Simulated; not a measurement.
Coupled-cluster diagnostics for Co(NH2)3 (CoN3H6).

Geometry of the quintet (PBE0-D4/def2-SVP):

Cartesian coordinates in Å:
```
Co 0.000 0.000 0.000
N 0.444 1.759 0.138
H 0.924 2.183 0.928
H 0.254 2.470 -0.563
N -0.818 -0.616 -1.504
H -1.045 -0.056 -2.321
H -1.123 -1.574 -1.657
N 0.374 -1.143 1.366
H 0.813 -0.884 2.245
H 0.177 -2.140 1.368
```

Correlated methods freeze 8 core orbitals; core or outer-core shells of Co are correlated, in sets that lack core-valence functions. At PBE0-D4/def2-TZVP a quartet of charge 1 lies 0.14 eV below the sextet at the same geometry.

Geometry of the charge 0 singlet (PBE0-D4/def2-SVP):

```xyz
10

Co    0.000   -0.005    0.004
N     1.702    0.082    0.269
H     2.380    0.382   -0.429
H     2.164   -0.153    1.144
N    -1.072    0.945    0.966
H    -1.056    1.961    1.014
H    -1.809    0.566    1.557
N    -0.631   -1.031   -1.231
H    -0.500   -2.040   -1.268
H    -1.178   -0.708   -2.026
```

Geometry of the charge 0 triplet (PBE0-D4/def2-SVP):

```xyz
10

Co    0.080   -0.173    0.320
N    -1.265    0.272    1.411
H    -1.565    1.230    1.578
H    -2.051   -0.347    1.605
N    -0.276    0.729   -1.210
H    -1.280    0.777   -1.385
H     0.150    0.271   -2.017
N     1.742   -0.789    0.084
H     1.946   -1.758   -0.158
H     2.519   -0.212   -0.229
```

Task: Estimate the CCSD(T) correlation energy, the shares of MP2 and (T), T1 and the reference's ⟨S²⟩ for: charge 0, quintet, own geometry in def2-TZVP; charge 0, singlet, own geometry in def2-TZVP; charge 0, triplet, own geometry in def2-TZVP; charge 1, sextet, vertical in def2-TZVP; and the rough time on 4 threads of Intel Xeon 6975P-C on a shared host.

Result: 
| state | basis | correlation (eV) | MP2 share (%) | (T) share (%) | T1 | ⟨S²⟩ (pure) | wall time | remarks |
| --- | --- | --- | --- | --- | --- | --- | --- | --- |
| charge 0, quintet, own geometry | def2-TZVP | -33.040 | 93.1 | 3.9 | 0.052 | 6.03 (6.00) | 2.2 min | large T1 |
| charge 0, singlet, own geometry | def2-TZVP | -36.924 | 94.2 | 5.3 | 0.063 | 0.00 (0.00) | 23 s | large T1, restricted SCF unstable |
| charge 0, triplet, own geometry | def2-TZVP | -33.781 | 92.9 | 4.2 | 0.093 | 2.86 (2.00) | 5.9 min | large T1, spin-contaminated |
| charge 1, sextet, vertical | def2-TZVP | -31.886 | 91.9 | 3.9 | 0.100 | 8.79 (8.75) | 4.4 min | large T1 |
Customary marks for T1 are 0.02 (closed shells), 0.045 (open shells) and about 0.05 (3d metals). T1 exceeds 0.02 in 4 of 4 rows and 0.045 in 4; the higher it lies, the less the single-reference result can be trusted.
